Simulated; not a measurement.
The numbers below are computed, except where a source is named.
Polarisability of the bohrium ion Bh3+, [Rn] 5f14 6d4, at imaginary frequency. Code: a radial shooting solver on a logarithmic mesh with Libxc functionals. Model: scalar-relativistic Kohn-Sham, LDA (Slater exchange, VWN5 correlation), spin-polarised, spherical densities, finite nucleus; open shells are filled with parallel spins first (spin-orbit coupling, left out, can overturn this in heavy ions); Fermi nuclear charge, rms radius 5.97 fm (estimated from 0.836 A^(1/3) + 0.57 fm). Response by self-consistent Sternheimer equations with the Hartree and adiabatic LDA kernel, the relativistic mass of each level held fixed and spin-orbit coupling left out.

w (hartree),alpha1(iw) (bohr^3)
0.00266,10.62
0.0143,10.61
0.0360,10.58
0.0697,10.48
0.118,10.24
0.186,9.751
0.280,8.946
0.413,7.821
0.605,6.472
0.892,5.023
1.35,3.592
2.12,2.297
3.59,1.251
6.94,0.5191
17.5,0.1220

Static values: alpha1 = 10.62 bohr^3 (1.574 angstrom^3; uncoupled 16.66). C6 = 75.15, triple-dipole C9 = 523.9 atomic units. One-pole (London) frequency 4 C6 / (3 alpha1^2) = 0.888 hartree, against 1.183 for minus the highest occupied eigenvalue.

The run behind this took 4 s (wall time) on one thread (processor not recorded).
